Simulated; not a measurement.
Reactions of CH6BBrGe (`B[CH]([GeH3])Br`).

Isolated molecules relaxed with PBE0-D4/def2-TZVP; ΔE leaves out vibrations. CCSD(T)/CBS adds triple-zeta CCSD(T) − MP2 to the extrapolated MP2 energy (def2 sets, frozen cores). This one scheme is used for every species, atoms too. DFT in def2-TZVPP. No spin–orbit coupling; open shells (•) take unrestricted orbitals. Spin–orbit coupling would lower the free atoms: a little for B, C; clearly for Br, Ge. Bonds to Br, Ge are less sure, by a few kJ/mol each and by 10 to 20 or more in all where they break to atoms, as the def2 sets lack core-valence functions. Scalar relativity is left out up to krypton. One conformer a species, not always the lowest. Close contacts that the SMILES don't draw, and that count in the energies: Br···B 2.32 Å in `BCBr`; Br···B 2.28 Å in `BC(F)Br`.

| reaction | PBE-D4 (kcal/mol) | MP2/CBS(def2) (kcal/mol) | PBE0-D4 (kcal/mol) | CCSD(T)/CBS(def2) (kcal/mol) |
| --- | --- | --- | --- | --- |
| `B[CH]([GeH3])Br` + `O[SiH3]` → `[SiH3][O][GeH3]` + `BCBr` | -11.3 | -11.1 | -11.7 | -11.5 |
| `B[CH]([GeH3])Br` + HCl → `B[CH](Cl)[GeH3]` + HBr | 2.3 | 4.0 | 2.5 | 3.5 |
| `B[CH]([GeH3])Br` → `BCBr` + `[GeH2]` | 35.1 | 41.7 | 37.4 | 37.4 |
| `B[CH]([GeH3])Br` + `OC(O)F` → `OC(F)[O][GeH3]` + `BCBr` | -11.3 | -10.6 | -11.0 | -10.8 |
| `B[CH]([GeH3])Br` + H₂ → `B[CH2][GeH3]` + HBr | -18.3 | -17.6 | -20.2 | -19.2 |
| `B[CH]([GeH3])Br` + HCl → `Cl[CH]([GeH3])Br` + BH₃ | 26.0 | 24.9 | 26.4 | 25.2 |
| `B[CH]([GeH3])Br` + H–F → `BC(F)Br` + GeH₄ | 10.8 | 22.1 | 13.6 | 18.8 |
| `B[CH]([GeH3])Br` → B• + Br• + C• + Ge• + 6 H• | 744.1 | 744.6 | 738.4 | 740.0 |
| `B[CH]([GeH3])Br` + `C[SiH2]F` → `C[SiH](F)[GeH3]` + `BCBr` | -9.5 | -4.0 | -8.5 | -5.3 |
| `B[CH]([GeH3])Br` + `N=C=O` → `O=C=[N][GeH3]` + `BCBr` | -12.2 | -13.2 | -13.3 | -12.9 |

Largest T1 diagnostic: 0.018, for `N=C=O`.

Wall-clock times of runs on species here (2 to 11 atoms): PBE-D4/def2-TZVPP single point (21 runs), 0.1 to 3.1 s each; PBE0-D4/def2-TZVPP single point (21 runs), 0.05 to 3.9 s each; PBE0-D4/def2-TZVP relaxation (21 runs), 0.15 to 51 s each; PBE0-D4/def2-TZVP vibrational analysis (19 runs), 0.15 s to 3.2 min each. They ran on 2 to 4 threads of various AMD EPYC, Arm Neoverse and Intel Xeon processors (where recorded). Some hosts were shared, and the program was a development build.
